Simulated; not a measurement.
Program: an electronic-structure code. Geometries: PBE0-D4/def2-TZVP. ΔE: electronic, gas phase. CBS: MP2 limit from def2 TZ/QZ plus the TZ coupled-cluster correction, frozen cores. This one scheme is used for every species. Functionals use def2-TZVPP. B3LYP here is the variant with VWN-RPA as its local correlation; programs differ in this. HSE06 is defined as in plane-wave codes.

Reaction (formal exchange of groups at a C–F bond): `BN=CF` + CH₄ → `BN=CC` + H–F

`BN=CF`:

Cartesian coordinates in Å:
```
B 0.327 -1.150 -0.593
N -0.047 0.031 -0.022
C -0.360 1.087 0.509
F 0.304 1.589 1.558
H -0.158 -2.165 -0.186
H 1.118 -1.132 -1.489
H -1.183 1.740 0.223
```

CH₄:

Cartesian coordinates in Å:
```
C 0.000 0.000 0.000
H -0.184 -0.158 1.062
H -0.950 0.129 -0.518
H 0.523 -0.863 -0.410
H 0.611 0.892 -0.134
```

`BN=CC`:

Cartesian coordinates in Å:
```
B -0.315 -2.025 0.418
N 0.031 -0.836 -0.122
C 0.342 0.266 -0.605
C 0.050 1.584 0.033
H -1.384 -2.495 0.146
H 0.456 -2.575 1.151
H 0.869 0.299 -1.568
H -0.564 2.196 -0.635
H -0.467 1.452 0.982
H 0.981 2.134 0.199
```

H–F:

```xyz
2

F    -0.276   -0.079   -0.360
H     0.276    0.079    0.360
```

```json
{"level": "BLYP-D4", "ΔE (kcal/mol)": "-0.5", "difference from CCSD(T)/CBS": "4.6"}
{"level": "B97M-V", "ΔE (kcal/mol)": "0.0", "difference from CCSD(T)/CBS": "5.1"}
{"level": "r2SCANh-D4", "ΔE (kcal/mol)": "-1.0", "difference from CCSD(T)/CBS": "4.1"}
{"level": "HSE06-D4", "ΔE (kcal/mol)": "-2.7", "difference from CCSD(T)/CBS": "2.4"}
{"level": "BHLYP-D4", "ΔE (kcal/mol)": "-1.4", "difference from CCSD(T)/CBS": "3.7"}
{"level": "r2SCAN", "ΔE (kcal/mol)": "-0.3", "difference from CCSD(T)/CBS": "4.8"}
{"level": "PBE0", "ΔE (kcal/mol)": "-2.0", "difference from CCSD(T)/CBS": "3.1"}
{"level": "B3LYP", "ΔE (kcal/mol)": "0.1", "difference from CCSD(T)/CBS": "5.2"}
{"level": "HSE06", "ΔE (kcal/mol)": "-2.0", "difference from CCSD(T)/CBS": "3.1"}
{"level": "CAM-B3LYP", "ΔE (kcal/mol)": "0.1", "difference from CCSD(T)/CBS": "5.2"}
{"level": "MP2/def2-SVP", "ΔE (kcal/mol)": "-1.2", "difference from CCSD(T)/CBS": "3.9"}
{"level": "MP2/def2-TZVPP", "ΔE (kcal/mol)": "-4.7", "difference from CCSD(T)/CBS": "0.4"}
{"level": "SCS-MP2/def2-TZVPP", "ΔE (kcal/mol)": "-3.4", "difference from CCSD(T)/CBS": "1.7"}
{"level": "CCSD(T)/def2-TZVPP", "ΔE (kcal/mol)": "-3.7", "difference from CCSD(T)/CBS": "1.4"}
{"level": "HF/def2-QZVPP", "ΔE (kcal/mol)": "0.7", "difference from CCSD(T)/CBS": "5.8"}
{"level": "HF/CBS(def2)", "ΔE (kcal/mol)": "0.6", "difference from CCSD(T)/CBS": "5.7"}
{"level": "CCSD(T)/CBS", "ΔE (kcal/mol)": "-5.1", "difference from CCSD(T)/CBS": "0"}
```

Largest T1 diagnostic among the species: 0.015.

From BLYP to BHLYP (50 % exact exchange), in def2-TZVPP and without D4, ΔE moves by −1.6 kcal/mol. At CCSD(T), def2-SVP lies +4.4 kcal/mol from the extrapolated value and def2-TZVPP +1.4 kcal/mol. In def2-TZVPP, CCSD(T) changes the Hartree–Fock value by −4.5 kcal/mol (the triples alone add −0.2 kcal/mol) and MP2 changes it by −5.5 kcal/mol.

CCSD(T)/CBS has its own doubt, a few kJ/mol and more with outer-core shells, so smaller differences from it don't rank the levels.

Wall times of runs on species here (2 to 10 atoms): BLYP-D4/def2-TZVPP single point (4 runs), 0.15 to 1.8 s each; PBE0-D4/def2-TZVPP single point (4 runs), 0.15 to 2 s each; r2SCANh-D4/def2-TZVPP single point (4 runs), 0.45 to 4.2 s each; B97M-V/def2-TZVPP single point (4 runs), 0.45 to 7.5 s each; MP2/def2-QZVPP single point (2 runs), 12 to 16 s each; PBE0-D4/def2-TZVP vibrational analysis (4 runs), 1.2 s to 1.7 min each. They ran on 2 threads of Arm Neoverse V1 or Arm Neoverse V2 (where recorded). Some hosts were shared, so the times are rough. The program was a development build.
